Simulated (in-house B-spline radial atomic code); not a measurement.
A calculation on the thorium ion Th²⁰⁺: its settings, and results tabulated from the run. Computed with a radial B-spline atomic code at the basis-set limit: scalar-relativistic (X2C) LDA VWN5, spin-polarised, spherical fractional occupations, Fermi nucleus of rms radius 5.7848 fm.

Command:
```bash
python run_scf.py task.json out
```
Settings (nuclear radius in fm, mass in u):
```
Z                90
configuration    [Xe] 4f14 5d2
hamiltonian      x2c
method           lda,vwn
spin_polarised   True
nucleus          fermi
rms_radius       5.7848
atomic_mass      232.03805
speed_of_light   137.035999084
```

Output (hartree, bohr):
```
 radial grid: 62 intervals, B-splines of order 8, outer radius 7.0048 bohr

 iter        energy (Eh)    residual
    1      -26184.542848    3.61e+00
    2      -26260.212173    2.33e+00
    3      -26298.038336    5.45e-01
    4      -26300.153970    1.17e-01
    5      -26300.228309    6.23e-02
    6      -26300.257827    1.25e-02
    7      -26300.258972    8.03e-05
    8      -26300.258972    6.43e-06
    9      -26300.258972    1.23e-07

 total energy                    -26300.25897
 kinetic                           31864.6687
 electron-nucleus                 -66479.6599
 Hartree                            8748.9786
 exchange-correlation               -434.2463

 orbital      occ     eigenvalue          <r>       <r^2>       <1/r>       r_max
 1s up      1.000     -4034.7291    0.0131871 0.000250313     135.216    0.007394
 1s down    1.000     -4034.7286    0.0131871 0.000250313     135.216    0.007394
 2s up      1.000      -761.0852    0.0582687  0.00409505     32.2587     0.04978
 2s down    1.000      -761.0665    0.0582684  0.00409502     32.2591     0.04978
 2p up      3.000      -644.8819    0.0540584  0.00359785       24.05     0.04159
 2p down    3.000      -644.8657     0.054058  0.00359779     24.0502     0.04159
 3s up      1.000      -202.4987     0.152146   0.0266474     11.4245      0.1415
 3s down    1.000      -202.4885     0.152144   0.0266465     11.4246      0.1415
 3p up      3.000      -169.8555     0.155286   0.0280946     9.28349      0.1429
 3p down    3.000      -169.8448     0.155283   0.0280934     9.28357      0.1429
 3d up      5.000      -138.4410     0.142013    0.023585     8.43469      0.1169
 3d down    5.000      -138.4262     0.142014    0.023585     8.43458      0.1169
 4s up      1.000       -62.3194     0.331011    0.123821      4.8119      0.3152
 4s down    1.000       -62.3010     0.330999    0.123805     4.81169      0.3153
 4p up      3.000       -51.5213     0.353762     0.14225     4.04865      0.3342
 4p down    3.000       -51.5024     0.353706    0.142192     4.04891      0.3342
 4d up      5.000       -39.7267     0.368223    0.156034     3.60567      0.3384
 4d down    5.000       -39.7047     0.368082    0.155891     3.60659      0.3384
 5s up      1.000       -24.8146     0.670544    0.501044     2.18417      0.6483
 5s down    1.000       -24.7242     0.669577    0.499718     2.18937      0.6474
 5p up      3.000       -21.2097     0.732951    0.599897     1.88379      0.7077
 5p down    3.000       -21.1085     0.732119    0.598722      1.8873      0.7067
 4f up      7.000       -27.3890     0.364495    0.155229     3.25848      0.2939
 4f down    7.000       -27.3652     0.364148    0.154873     3.26051      0.2939
 5d up      2.000       -17.0252     0.813592    0.743035     1.64201      0.7805
```

Cost of the run: 0.3 s on 1 thread of x86-64 server CPU, on a shared host.

One-electron X2C: radii and densities carry no picture-change correction, so inner-shell <1/r> comes out high (for 1s by about 2 % at Z = 33, 5 % at 54, 10 % at 75, 30 % at 118) and <r> low.
